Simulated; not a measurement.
Np II, 92 electrons, occupied as [Rn] 5f4 6d1 7s1. Calculated with a radial shooting solver on a logarithmic mesh with Libxc functionals: Dirac Kohn-Sham, BLYP, spin-unpolarised, spherical densities, point nucleus; open shells fill j = l - 1/2 first.

Normalised radial functions P(r) = r R(r) (large component), r in bohr:

```
   r/bohr * 7s1/2 (the largest magnitude, 0.609, reaches the edge; | marks zero)
 0.001635                             |*
 0.002251                             | *
 0.003076                             | *
 0.004235                             | *
 0.005833                             | *
 0.007968                             | *
  0.01097                             |*
  0.01511                             *
  0.02065                            *|
  0.02843                          *  |
  0.03915                          *  |
  0.05349                            *|
  0.07366                             | *
   0.1014                             |   *
   0.1386                             | *
   0.1908                          *  |
   0.2628                       *     |
   0.3591                             |*
   0.4945                             |       *
   0.6809                             |  *
   0.9377                   *         |
    1.281                 *           |
    1.764                             | *
     2.43                             |                   *
    3.319                             |                          *
    4.571                             |                   *
    6.295                             |        *
      8.6                             | *
    11.84                             *
```

7s1/2: eigenvalue -9.358 eV, 6 radial nodes at r = 0.0151, 0.0622, 0.160, 0.350, 0.743, 1.71 bohr, <r> = 3.72 bohr, 90 % of the charge inside 5.36 bohr.

Timing: the calculation behind this took 0.25 s on one thread (processor not recorded).
